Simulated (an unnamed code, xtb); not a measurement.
## Two structures of ClGaHNSi

Structure I: a singlet given by its coordinates. Structure II: `[Si]=[N][GaH][Cl]`, a singlet. Both are isolated molecules in the gas phase, relaxed with PBE0-D3(BJ)/pcseg-1; the shapes shown needn't be the lowest conformers.

I (Å):

```yaml
atoms:
  - { symbol: Cl, position_ang: [-3.4847, -0.6542, 0.4144] }
  - { symbol: Ga, position_ang: [-0.9507, -1.6174, -0.8898] }
  - { symbol: N, position_ang: [-0.6772, 0.0166, 0.2355] }
  - { symbol: Si, position_ang: [-1.9423, 0.7674, 1.0832] }
  - { symbol: H, position_ang: [0.2451, 0.4447, 0.3280] }
```

Close contacts (Å): Cl1–Si4 2.20, Ga2–N3 2.00, N3–Si4 1.70, N3–H5 1.02.

II (Å):

```xyz
5

Cl    1.4878    0.7776   -1.0093
Ga   -0.1352    0.4542   -2.4047
N    -1.6207   -0.3316   -1.6982
Si   -2.8704   -1.0126   -1.0242
H     0.0770    0.9018   -3.8675
```

Problem. Which of the two would you expect CCSD(T)/def2-TZVP electronic energies to favour?

Solution. Structure I; the calculation gives E(II) − E(I) = +28.1 kJ/mol.

The same difference at several levels:

```csv
level,geometry,E(II) − E(I) (kJ/mol),departure from the last row (kJ/mol),"job, with rough time for the two"
PBE0-D3(BJ)/pcseg-1,PBE0-D3(BJ)/pcseg-1,+62.2,+34.1,"optimisation, 2 min"
HF/def2-TZVP,PBE0-D3(BJ)/pcseg-1,+32.8,+4.7,part of the CCSD(T) run
MP2/def2-TZVP,PBE0-D3(BJ)/pcseg-1,+14.3,−13.8,part of the CCSD(T) run
CCSD(T)/def2-TZVP,PBE0-D3(BJ)/pcseg-1,+28.1,,"single point, 4.4 min"
```

None of the levels shown reverses the order. The largest departure from CCSD(T)/def2-TZVP is that of PBE0-D3(BJ)/pcseg-1, 34.1 kJ/mol. Levels run at GFN2-xTB geometries aren't shown.

With harmonic frequencies from PBE0-D3(BJ)/pcseg-1 (ideal gas, rigid rotor, one conformer each, 298.15 K, 1 atm): the zero-point term adds −9.6 kJ/mol; ΔH is +19.2 and ΔG +17.8 kJ/mol.

The correlated steps freeze 20 core orbitals; the filled d shell of Ga is correlated, in a basis made for valence electrons. Programs: unnamed code; the last row on 1 thread of AMD EPYC (Zen 3) on a shared host.
